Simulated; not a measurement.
Task: These are the eigenvalues of the occupied orbitals of an atom or ion with whole-number occupations (eV). Method: Dirac Kohn-Sham, PBE, spin-unpolarised, spherical densities, point nucleus; computed with a radial shooting solver on a logarithmic mesh with Libxc functionals.

1s1/2: -118948.3
2s1/2: -22312.80
2p1/2: -21516.37
2p3/2: -17474.15
3s1/2: -5659.214
3p1/2: -5298.647
3p3/2: -4364.517
3d3/2: -3798.844
3d5/2: -3610.595
4s1/2: -1458.610
4p1/2: -1295.892
4p3/2: -1051.039
4d3/2: -793.5029
4d5/2: -748.6548
4f5/2: -410.0422
4f7/2: -398.2465
5s1/2: -333.0768
5p1/2: -269.5240
5p3/2: -210.9108
5d3/2: -118.2844
5d5/2: -109.6040
6s1/2: -60.0137
6p1/2: -41.8867
6p3/2: -32.6576
5f5/2: -14.7022
5f7/2: -13.8022

Which element is it, and in what charge state? The configuration may be excited. Open shells, if any, are shared by 2j + 1.

Result: Z = 93, neptunium, charge +2: Np2+ in [Rn] 5f5. The list shows which subshells hold electrons but not how many an open one holds; the 1s level, -4371.3 hartree, gives Z - s = 93.5 by -(Z - s)^2/2, which with screening and relativity narrows Z to a few neighbours, and the depths of the outer levels then fix element, charge and occupations together.

Timing: the run behind this took 0.27 s on one thread (processor not recorded).
